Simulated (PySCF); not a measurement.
**How methods differ on the ionisation energy of Cf⁸²⁺**

Cf⁸²⁺ [Ne] 3s2 3p4 [3p1/2^2 3p3/2^2, M_J = 2] → Cf⁸³⁺ [Ne] 3s2 3p3 [3p1/2^2 3p3/2^1, M_J = 3/2], as a difference of total energies. All numbers are calculated (PySCF 2.14, the two-component X2C-1e Hamiltonian, in an uncontracted even-tempered set (17 s from 35 bohr⁻², ratio 2.4; 15 p from 45 bohr⁻², ratio 2.4; 4 d from 150 bohr⁻², ratio 2.6; 4 f from 230 bohr⁻², ratio 2.6)). Correlated levels: 1s2 frozen; the 50 highest virtual spinors dropped. "Screened" scales the spin-orbit matrix elements by Boettger's factors to mimic the two-electron term; Breit and QED terms are absent.

```json
{"method": "GHF (spin-free)", "ionisation energy (eV)": "12012.2"}
{"method": "GMP2 (spin-free)", "ionisation energy (eV)": "12013.8"}
{"method": "GHF (screened spin-orbit)", "ionisation energy (eV)": "11660.7"}
{"method": "GMP2 (screened spin-orbit)", "ionisation energy (eV)": "11661.6"}
```

Breit and QED terms and the two-electron picture change are absent.

The spin-free rows relax to the high-spin LS determinant and lack the spin-orbit shift.

The labels give the starting determinants; with spin-orbit coupling the two ends relaxed to ⟨J²⟩ = 6.00, ⟨L²⟩ = 3.44, ⟨S²⟩ = 1.48 and ⟨J²⟩ = 3.75, ⟨L²⟩ = 2.73, ⟨S²⟩ = 1.53.

For comparison: 11650 ± 170 eV (theoretical estimate listed by NIST; NIST Atomic Spectra Database, ionization energies).
